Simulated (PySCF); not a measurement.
PySCF input (PW6B95/def2-TZVPD):

```python
from pyscf import gto, scf, dft

mol = gto.M(
    atom='''
    Si    0.41461912   -0.24657735    0.36204208
    F    -0.92783069   -0.92691346   -0.41534054
    F     0.32284718    1.29476318   -0.33452072
    H    -0.35981604    0.14143532    1.68016218
    ''',
    basis='def2-tzvpd',
    charge=-1,
    spin=0,
    verbose=4,
)

mf = dft.RKS(mol, xc='pw6b95').density_fit(auxbasis='def2-universal-jkfit')
mf.grids.level = 3
mf.conv_tol = 1e-9
mf.max_cycle = 100
mf.max_memory = 1500
mf.kernel()
if not mf.converged:
    mf = mf.newton()
    mf.kernel(mf.make_rdm1())
mf.analyze()
```

Output:

```
PySCF version 2.14.0

[INPUT] verbose = 4
[INPUT] num. atoms = 4
[INPUT] num. electrons = 34
[INPUT] charge = -1
[INPUT] spin (= nelec alpha-beta = 2S) = 0
[INPUT] symmetry False subgroup None
[INPUT] Mole.unit = angstrom
[INPUT] Symbol           X                Y                Z      unit          X                Y                Z       unit  Magmom
[INPUT]  1 Si     0.414619120000  -0.246577350000   0.362042080000 AA    0.783516582808  -0.465963660021   0.684160376768 Bohr   0.0
[INPUT]  2 F     -0.927830690000  -0.926913460000  -0.415340540000 AA   -1.753345894066  -1.751612580573  -0.784879869029 Bohr   0.0
[INPUT]  3 F      0.322847180000   1.294763180000  -0.334520720000 AA    0.610092750288   2.446747806371  -0.632152543792 Bohr   0.0
[INPUT]  4 H     -0.359816040000   0.141435320000   1.680162180000 AA   -0.679953770826   0.267274019140   3.175046365052 Bohr   0.0

nuclear repulsion = 104.161875395601
number of shells = 48
number of NR pGTOs = 190
number of NR cGTOs = 132
basis = def2-tzvpd
ecp = {}

******** <class 'pyscf.df.df_jk.DFRKS'> ********
method = DFRKS
initial guess = minao
damping factor = 0
level_shift factor = 0
DIIS = <class 'pyscf.scf.diis.CDIIS'>
diis_start_cycle = 1
diis_space = 8
diis_damp = 0
SCF conv_tol = 1e-09
SCF conv_tol_grad = None
SCF max_cycles = 100
direct_scf = False
XC library pyscf.dft.libxc version 7.1.2
    S. Lehtola, C. Steigemann, M. J. T. Oliveira, and M. A. L. Marques,  SoftwareX 7, 1–5 (2018)
XC functionals = pw6b95
    Y. Zhao and D. G. Truhlar,  J. Phys. Chem. A 109, 5656 (2005)
radial grids:
    Treutler-Ahlrichs [JCP 102, 346 (1995); DOI:10.1063/1.469408] (M4) radial grids

becke partition: Becke, JCP 88, 2547 (1988); DOI:10.1063/1.454033
pruning grids: <function nwchem_prune>
grids dens level: 3
symmetrized grids: False
atomic radii adjust function: <function treutler_atomic_radii_adjust>
small_rho_cutoff = 0
Set gradient conv threshold to 3.16228e-05
Initial guess from minao.
tot grids = 57512
******** <class 'pyscf.df.df.DF'> ********
auxbasis = def2-universal-jkfit
init E= -490.32292179193
  HOMO = -0.21322808135438  LUMO = -0.0312426935098355  gap/eV = 4.95207
cycle= 1 E= -490.353549639019  delta_E= -0.0306  |g|= 0.86  |ddm|= 1.36
  HOMO = 0.0433256036664602  LUMO = 0.179983945961237  gap/eV = 3.71866
cycle= 2 E= -490.11396375579  delta_E= 0.24  |g|= 1.55  |ddm|= 1.44
  HOMO = 0.00818373301476072  LUMO = 0.169738507709515  gap/eV = 4.39613
cycle= 3 E= -490.478583835005  delta_E= -0.365  |g|= 0.032  |ddm|= 0.707
[...]
cycle= 9 E= -490.478949050318  delta_E= -4.15e-10  |g|= 1.98e-05  |ddm|= 9.62e-05
  HOMO = -0.00435713597290288  LUMO = 0.162678206399837  gap/eV = 4.54526
Extra cycle  E= -490.478949050223  delta_E= 9.55e-11  |g|= 3.25e-05  |ddm|= 2.81e-05
converged SCF energy = -490.478949050223
**** SCF Summaries ****
Total Energy =                        -490.478949050222923
Nuclear Repulsion Energy =             104.161875395600546
One-electron Energy =                 -896.886081667198596
Two-electron Energy =                  302.245257221375198
Two-electron Coulomb Energy =          345.234640289153219
DFT Exchange-Correlation Energy =      -42.989383067778014
HOMO-LUMO gap [eV] =                     4.545263180287487
**** MO energy ****
MO #1   energy= -66.2413887795031  occ= 2
MO #2   energy= -24.6290217877357  occ= 2
MO #3   energy= -24.6289972406311  occ= 2
MO #4   energy= -5.15850208596885  occ= 2
MO #5   energy= -3.4940301932256   occ= 2
MO #6   energy= -3.49255731130925  occ= 2
MO #7   energy= -3.48850174647428  occ= 2
MO #8   energy= -0.988930776117332 occ= 2
MO #9   energy= -0.972709202479035 occ= 2
MO #10  energy= -0.346514349894463 occ= 2
MO #11  energy= -0.273047982233509 occ= 2
MO #12  energy= -0.252519070573702 occ= 2
MO #13  energy= -0.244200581198929 occ= 2
MO #14  energy= -0.218486653274331 occ= 2
MO #15  energy= -0.204421211236502 occ= 2
MO #16  energy= -0.155303911749609 occ= 2
MO #17  energy= -0.00435713597290288 occ= 2
MO #18  energy= 0.162678206399837  occ= 0
MO #19  energy= 0.177704975468882  occ= 0
MO #20  energy= 0.192338150836517  occ= 0
MO #21  energy= 0.216749672231495  occ= 0
MO #22  energy= 0.221097484866927  occ= 0
MO #23  energy= 0.234778524054439  occ= 0
MO #24  energy= 0.258320475653817  occ= 0
MO #25  energy= 0.264692833425729  occ= 0
MO #26  energy= 0.27274091863321   occ= 0
MO #27  energy= 0.291331688609328  occ= 0
MO #28  energy= 0.30641093592117   occ= 0
MO #29  energy= 0.318573829872653  occ= 0
MO #30  energy= 0.318906140419245  occ= 0
MO #31  energy= 0.326907140771677  occ= 0
MO #32  energy= 0.350717188731313  occ= 0
MO #33  energy= 0.385128282090643  occ= 0
MO #34  energy= 0.43146893674157   occ= 0
MO #35  energy= 0.438188508780861  occ= 0
MO #36  energy= 0.45189054268111   occ= 0
MO #37  energy= 0.505993654631185  occ= 0
MO #38  energy= 0.512322109351264  occ= 0
MO #39  energy= 0.522244827383762  occ= 0
MO #40  energy= 0.560276046968466  occ= 0
MO #41  energy= 0.579689356680601  occ= 0
MO #42  energy= 0.594919111247557  occ= 0
MO #43  energy= 0.597632636900149  occ= 0
MO #44  energy= 0.628811771023436  occ= 0
MO #45  energy= 0.674643262164432  occ= 0
MO #46  energy= 0.724386561162674  occ= 0
MO #47  energy= 0.730682985126163  occ= 0
MO #48  energy= 0.731583991066461  occ= 0
MO #49  energy= 0.792475214709574  occ= 0
MO #50  energy= 0.8147544807198    occ= 0
MO #51  energy= 0.82053175929038   occ= 0
MO #52  energy= 0.825612759199653  occ= 0
MO #53  energy= 0.828428344540399  occ= 0
MO #54  energy= 0.842676433342857  occ= 0
MO #55  energy= 0.852071719476396  occ= 0
MO #56  energy= 0.893581771465372  occ= 0
MO #57  energy= 0.960190102266779  occ= 0
MO #58  energy= 1.05127987470184   occ= 0
MO #59  energy= 1.08195811117121   occ= 0
MO #60  energy= 1.1863428467555    occ= 0
MO #61  energy= 1.20173037319434   occ= 0
MO #62  energy= 1.22947595216348   occ= 0
MO #63  energy= 1.26526670337239   occ= 0
MO #64  energy= 1.27553055858661   occ= 0
MO #65  energy= 1.28808993421888   occ= 0
MO #66  energy= 1.29506510704548   occ= 0
MO #67  energy= 1.30540596351863   occ= 0
MO #68  energy= 1.31798822534245   occ= 0
MO #69  energy= 1.33064253728447   occ= 0
MO #70  energy= 1.34956034186622   occ= 0
MO #71  energy= 1.37985639718499   occ= 0
MO #72  energy= 1.48709327736278   occ= 0
MO #73  energy= 1.59306275795999   occ= 0
MO #74  energy= 1.59619831301276   occ= 0
MO #75  energy= 1.60169554080186   occ= 0
MO #76  energy= 1.71853685923049   occ= 0
MO #77  energy= 1.72284214285248   occ= 0
MO #78  energy= 1.75738309475898   occ= 0
MO #79  energy= 1.84641167381022   occ= 0
MO #80  energy= 1.98955570463252   occ= 0
MO #81  energy= 2.16964837023967   occ= 0
MO #82  energy= 2.18020788700134   occ= 0
MO #83  energy= 2.47705421263604   occ= 0
MO #84  energy= 2.48533075097462   occ= 0
MO #85  energy= 2.49585003760419   occ= 0
MO #86  energy= 2.49992246496028   occ= 0
MO #87  energy= 2.56806606769156   occ= 0
MO #88  energy= 2.63060630736911   occ= 0
MO #89  energy= 2.71392183615076   occ= 0
MO #90  energy= 2.72641638580426   occ= 0
MO #91  energy= 2.78857681242828   occ= 0
MO #92  energy= 2.86197236543158   occ= 0
MO #93  energy= 3.00234812138585   occ= 0
MO #94  energy= 3.06815240188196   occ= 0
MO #95  energy= 3.59943419331539   occ= 0
MO #96  energy= 3.63867461677696   occ= 0
MO #97  energy= 3.65090263145443   occ= 0
MO #98  energy= 3.67055439675567   occ= 0
MO #99  energy= 3.98125065447415   occ= 0
MO #100 energy= 4.04708130028399   occ= 0
MO #101 energy= 4.32227931632335   occ= 0
MO #102 energy= 4.51310617164932   occ= 0
MO #103 energy= 6.46095320852901   occ= 0
MO #104 energy= 6.48031938256955   occ= 0
MO #105 energy= 6.54699261665142   occ= 0
MO #106 energy= 7.08911973528798   occ= 0
MO #107 energy= 7.10718136391424   occ= 0
[...]
```

It need not be the lowest isomer of its formula. Whether it binds its extra electron was not tested at this geometry.
